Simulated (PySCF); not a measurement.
Geometry (Å), X unknown:
```tsv
atom	x	y	z
F1	-1.58	-2.01	0.94
C2	-0.84	-1.01	0.48
C3	-1.42	0.25	0.32
C4	-0.63	1.29	-0.16
C5	0.72	1.08	-0.47
C6	1.27	-0.19	-0.30
X7	3.29	-0.52	-0.77
C8	0.50	-1.25	0.18
H9	-2.47	0.39	0.57
H10	-1.06	2.28	-0.29
H11	1.33	1.90	-0.85
H12	0.91	-2.25	0.32
```

Total charge 0, multiplicity 1, PBE0-D3(BJ)/def2-SVP geometry.

GIAO shieldings of the other atoms, PBE, dyall-v2z on X and pcJ-1 elsewhere, two-component X2C with screened spin–orbit coupling, gas phase (PySCF).

| atoms | spin-free (ppm) | with spin–orbit (ppm) |
| --- | --- | --- |
| F1 | 258.9 | 264.0 |
| C2 | 8.4 | 10.4 |
| C3 | 61.6 | 62.7 |
| C4 | 45.0 | 45.6 |
| C5 | 43.1 | 42.0 |
| C6 | 37.7 | 79.7 |
| C8 | 51.1 | 49.8 |
| H9 | 24.48 | 24.39 |
| H10 | 24.11 | 24.32 |
| H11 | 24.02 | 23.73 |
| H12 | 24.04 | 23.77 |

The difference holds spin–orbit coupling and the nuclei's own spin-dependent field terms, which count from fluorine on.

Question: What is X, and roughly what is its own shielding with spin–orbit coupling?

Answer: X is iodine (I); σ = 4469 ppm at X7. The compound is 1-fluoro-3-iodobenzene (SMILES Fc1cccc(I)c1).

Timing: of two timed runs behind this (PBE/pcJ-1 I:dyall-v2z NMR shielding; inputs of 12 atoms), the shorter took 40 s of wall time and the longer 2.9 min, on one thread of Arm Neoverse V2. The hosts were shared, so the times are rough.
